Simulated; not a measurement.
Er28+, 40 electrons, occupied as [Kr] 4d4 (the NIST ground configuration).

All-electron calculation, Dirac Kohn-Sham, AM05, spin-unpolarised, spherical densities, point nucleus; open shells fill j = l - 1/2 first. Program: a radial shooting solver on a logarithmic mesh with Libxc functionals.

Energy parts (eV):
total: -345833.82
kinetic: 382938.52
electron-nucleus: -814913.13
Hartree: 92475.96
exchange-correlation: -6335.16

Orbitals (lengths in bohr, moments of r in powers of bohr; <r^-3> diverges for s and p1/2):
orbital  occ.  eigenvalue (eV)       <r^4>  <1/r>      <r^2>  <r^-3>
1s1/2       2        -58246.30   8.660e-07  77.53  0.0005684       -
2s1/2       2        -10605.24   0.0001339  18.65   0.008780       -
2p1/2       2        -10149.47  0.00008192  18.62   0.006333       -
2p3/2       4        -9233.860   0.0001118  16.15   0.007550   12180
3s1/2       2        -3124.228    0.004928  6.870    0.05725       -
3p1/2       2        -2926.081    0.004400  6.787    0.05287       -
3p3/2       4        -2730.746    0.005504  6.158    0.05943    2701
3d3/2       4        -2394.448    0.003808  6.040    0.04656   460.1
3d5/2       6        -2351.570    0.004077  5.887    0.04835   402.5
4s1/2       2        -1297.768     0.08579  3.142     0.2477       -
4p1/2       2        -1215.556     0.08873  3.066     0.2497       -
4p3/2       4        -1159.986      0.1053  2.862     0.2727   781.7
4d3/2       4        -1024.538      0.1085  2.731     0.2714   126.6
4d5/2       0        -1012.895      0.1137  2.683     0.2781   110.2
5s1/2       0        -699.6703      0.8143  1.737     0.7790       -
5p1/2       0        -662.5903      0.8844  1.692     0.8087       -
5p3/2       0        -640.6814       1.009  1.608     0.8649   311.5

The highest occupied level is 4d3/2 at -1024.5 eV. Summed over all electrons, <r^2> = 4.167 bohr^2, which gives a Langevin (diamagnetic) susceptibility term of -3.3 x 10^-6 cm^3/mol. The density falls to 0.001 e/bohr^3 at r = 1.27 bohr. For comparison, the ionisation energy in NIST's Atomic Spectra Database is 1046 eV (theoretical). In exact Kohn-Sham theory the highest level is minus the ionisation energy, but local and semilocal functionals leave it too shallow, through self-interaction and a potential that decays too fast; potentials with the right tail come closer.

Beside tabulated values, note that spin-unpolarised runs miss the spin-polarisation part of the exchange energy of open shells.

Timing: the calculation behind this took 0.16 s on one thread (processor not recorded).
